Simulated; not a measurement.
Og, 118 electrons, occupied as [Rn] 5f14 6d10 7s2 7p6 (a chosen configuration; the ground configuration is not known). All-electron calculation, scalar-relativistic Kohn-Sham, TASK exchange with Perdew-Wang LDA correlation, spin-polarised, spherical densities, finite nucleus; meta-GGA in the generalised Kohn-Sham scheme; Fermi nuclear charge, rms radius 6.14 fm (estimated from 0.836 A^(1/3) + 0.57 fm). Program: a radial shooting solver on a logarithmic mesh with Libxc functionals. Some entries of the table are withheld. Estimate them.

| orbital | occ. | eigenvalue (eV) | r(max) (bohr) | <1/r> (bohr^-1) |
|---|---|---|---|---|
| 1s | 2 | -222962.0 | 0.004488 | 217.4 |
| 2s | 2 | -46745.26 | 0.03068 | 51.23 |
| 2p | 6 | -33620.78 | 0.02960 | 33.78 |
| 3s | 2 | -12732.00 | (1) | 17.91 |
| 3p | 6 | -9252.867 | 0.1006 | 13.26 |
| 3d | 10 | -7374.225 | 0.08395 | 11.78 |
| 4s | 2 | -3764.041 | (2) | 7.777 |
| 4p | 6 | -2638.613 | 0.2291 | 6.073 |
| 4d | 10 | -1923.800 | 0.2324 | (3) |
| 4f | 14 | -1290.176 | 0.1949 | 5.007 |
| 5s | 2 | -1047.338 | 0.3968 | 3.699 |
| 5p | 6 | -666.9920 | 0.4624 | 2.937 |
| 5d | 10 | -399.5956 | 0.5066 | 2.519 |
| 6s | 2 | -228.4196 | 0.7681 | 1.744 |
| 5f | 14 | -158.1720 | 0.5453 | 2.114 |
| 6p | 6 | -116.2915 | 0.9362 | 1.334 |
| 6d | 10 | -37.6926 | 1.146 | 1.004 |
| 7s | 2 | -29.8787 | 1.619 | 0.7279 |
| 7p | 6 | -7.7125 | 2.254 | 0.4802 |

Answer. 
(1) 3s r(max) (bohr): 0.08999
(2) 4s r(max) (bohr): 0.2001
(3) 4d <1/r> (bohr^-1): 5.392

The calculation behind this took 0.5 s (wall time) on one thread of Arm Neoverse N1. The host was shared with other jobs, which can slow a run.
